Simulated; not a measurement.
The numbers below are computed, except where a source is named.
Valence configurations of Po+. Level of theory: scalar-relativistic Kohn-Sham, BLYP, spin-polarised, spherical densities, finite nucleus; open shells are filled with parallel spins first (spin-orbit coupling, left out, can overturn this in heavy ions); Fermi nuclear charge, rms radius 5.5628 fm (a radial shooting solver on a logarithmic mesh with Libxc functionals). Energies are relative to [Hg] 6p3; eigenvalues in eV for spin up.

valence,E (eV),moment (Bohr magnetons),e(4f),e(5d),e(6p),e(6s)
[Hg] 6p3,0.000,3,-181.33,-41.497,-13.460,-25.369
[Xe] 4f14 5d10 6s1.5 6p3.5,6.042,3,-182.25,-42.370,-13.835,-25.958
[Xe] 4f14 5d10 6s1 6p4,12.139,3,-183.16,-43.229,-14.205,-26.536
[Xe] 4f14 5d9 6s2 6p4,30.768,3,-188.14,-46.716,-14.650,-27.553
[Xe] 4f14 5d8.5 6s2 6p4.5,47.260,3,-191.55,-49.289,-15.206,-28.589
[Xe] 4f13.5 5d10 6s2 6p3.5,87.022,3,-192.24,-44.961,-14.111,-26.578
[Xe] 4f13 5d10 6s2 6p4,178.75,3,-203.29,-48.459,-14.737,-27.754
[Xe] 4f13 5d9.5 6s2 6p4.5,196.35,3,-206.76,-51.090,-15.295,-28.799
[Xe] 4f13 5d10 6p6,206.02,1,-206.75,-51.480,-15.601,-
[Xe] 4f12 5d10 6s2 6p5,376.57,3,-225.82,-55.551,-15.917,-30.017

NIST lists [Hg] 6p3 as the ground configuration; this level of theory agrees among the configurations tried. The energies are those of spherical high-spin densities, not of single terms.

Timing: 10 timed runs behind this took 0.27 to 0.29 s of wall time each (median 0.29 s), on one thread (processor not recorded).
